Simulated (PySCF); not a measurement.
Input for PySCF:
```python
from pyscf import gto, scf, dft

mol = gto.M(
    atom='''
S     0.008638   -0.007341    1.192886
C     0.002988    1.225833   -0.005095
C    -0.003171   -1.225678   -0.020136
C    -0.007387    0.715073   -1.261196
C    -0.010941   -0.699498   -1.269875
H     0.007731    2.253480    0.299008
H    -0.003601   -2.256990    0.271334
H    -0.012358    1.318248   -2.151350
H    -0.018915   -1.291672   -2.167363
''',
    basis='sto-3g',
    charge=0,
    spin=0,
    verbose=4,
)

mf = dft.RKS(mol)
mf.xc = 'camb3lyp'
mf.grids.atom_grid = (99, 590)
mf.grids.prune = None
mf.kernel()
```

What is the computed HOMO energy (CAMB3LYP/STO-3G (PySCF))?

-5.96 eV

What dipole moment does CAMB3LYP/STO-3G give?

0.50 D

Give the HOMO-LUMO gap at the level CAMB3LYP/STO-3G.

10.17 eV

Give the Mulliken (on the basis functions themselves) charges in atom order at the level CAMB3LYP/STO-3G.

S1 0.29, C2 -0.21, C3 -0.21, C4 -0.11, C5 -0.11, H6 0.09, H7 0.09, H8 0.08, H9 0.08
